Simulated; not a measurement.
Fm+, 99 electrons, occupied as [Rn] 5f12 7s1 (the NIST ground configuration).

All-electron calculation, Dirac Kohn-Sham, Slater X-alpha with alpha = 0.667, spin-unpolarised, spherical densities, finite nucleus; open shells fill j = l - 1/2 first; Fermi nuclear charge, rms radius 5.89 fm (estimated from 0.836 A^(1/3) + 0.57 fm). Program: a radial shooting solver on a logarithmic mesh with Libxc functionals.

Energy parts (hartree):
| part | energy |
|---|---|
| total | -34853.5674 |
| kinetic | 44848.4662 |
| electron-nucleus | -91998.9723 |
| Hartree | 12830.0514 |
| exchange | -533.1128 |

Orbitals (lengths in bohr, moments of r in powers of bohr; <r^-3> diverges for s and p1/2; r(90%) holds 90 % of the orbital's charge):
| orbital | occ. | eigenvalue (hartree) | <r^-3> | r(90%) | <r> | <r^2> |
|---|---|---|---|---|---|---|
| 1s1/2 | 2 | -5219.863 | - | 0.0225 | 0.01202 | 0.0002054 |
| 2s1/2 | 2 | -1007.386 | - | 0.0789 | 0.04951 | 0.002980 |
| 2p1/2 | 2 | -976.0851 | - | 0.0677 | 0.03952 | 0.002006 |
| 2p3/2 | 4 | -761.4693 | 48030 | 0.0828 | 0.05090 | 0.003161 |
| 3s1/2 | 2 | -260.9404 | - | 0.192 | 0.1295 | 0.01937 |
| 3p1/2 | 2 | -246.2219 | - | 0.184 | 0.1209 | 0.01720 |
| 3p3/2 | 4 | -195.7085 | 12360 | 0.212 | 0.1412 | 0.02322 |
| 3d3/2 | 4 | -172.3832 | 2220 | 0.188 | 0.1211 | 0.01723 |
| 3d5/2 | 6 | -162.6685 | 1619 | 0.196 | 0.1270 | 0.01880 |
| 4s1/2 | 2 | -69.62478 | - | 0.400 | 0.2794 | 0.08831 |
| 4p1/2 | 2 | -62.74462 | - | 0.401 | 0.2761 | 0.08697 |
| 4p3/2 | 4 | -49.02422 | 3414 | 0.454 | 0.3150 | 0.1127 |
| 4d3/2 | 4 | -38.11014 | 586.4 | 0.456 | 0.3086 | 0.1097 |
| 4d5/2 | 6 | -35.67355 | 414.6 | 0.472 | 0.3197 | 0.1175 |
| 4f5/2 | 6 | -21.27595 | 107.6 | 0.464 | 0.3023 | 0.1062 |
| 4f7/2 | 8 | -20.59908 | 99.47 | 0.472 | 0.3076 | 0.1098 |
| 5s1/2 | 2 | -16.12119 | - | 0.800 | 0.5673 | 0.3601 |
| 5p1/2 | 2 | -13.26476 | - | 0.830 | 0.5838 | 0.3831 |
| 5p3/2 | 4 | -9.68957 | 883.2 | 0.947 | 0.6659 | 0.4981 |
| 5d3/2 | 4 | -5.50003 | 129.9 | 1.06 | 0.7281 | 0.6026 |
| 5d5/2 | 6 | -4.97201 | 89.93 | 1.10 | 0.7564 | 0.6504 |
| 6s1/2 | 2 | -2.39248 | - | 1.79 | 1.257 | 1.769 |
| 6p1/2 | 2 | -1.54571 | - | 2.03 | 1.403 | 2.223 |
| 6p3/2 | 4 | -1.00766 | 120.8 | 2.48 | 1.697 | 3.261 |
| 5f5/2 | 6 | -0.41998 | 12.10 | 1.79 | 1.105 | 1.526 |
| 5f7/2 | 6 | -0.34822 | 10.69 | 1.89 | 1.154 | 1.687 |
| 7s1/2 | 1 | -0.32806 | - | 5.14 | 3.529 | 14.02 |

The highest occupied level is 7s1/2 at -8.927 eV. Summed over all electrons, <r^2> = 67.95 bohr^2, which gives a Langevin (diamagnetic) susceptibility term of -53.8 x 10^-6 cm^3/mol. The electron density at the nucleus is 1.212e+07 e/bohr^3. For comparison, the ionisation energy in NIST's Atomic Spectra Database is 12.4 eV (semi-empirical). In exact Kohn-Sham theory the highest level is minus the ionisation energy, but local and semilocal functionals leave it too shallow, through self-interaction and a potential that decays too fast; potentials with the right tail come closer.

Beside tabulated values, note that spin-unpolarised runs miss the spin-polarisation part of the exchange energy of open shells.

The run behind this took 0.28 s (wall time) on one thread (processor not recorded).
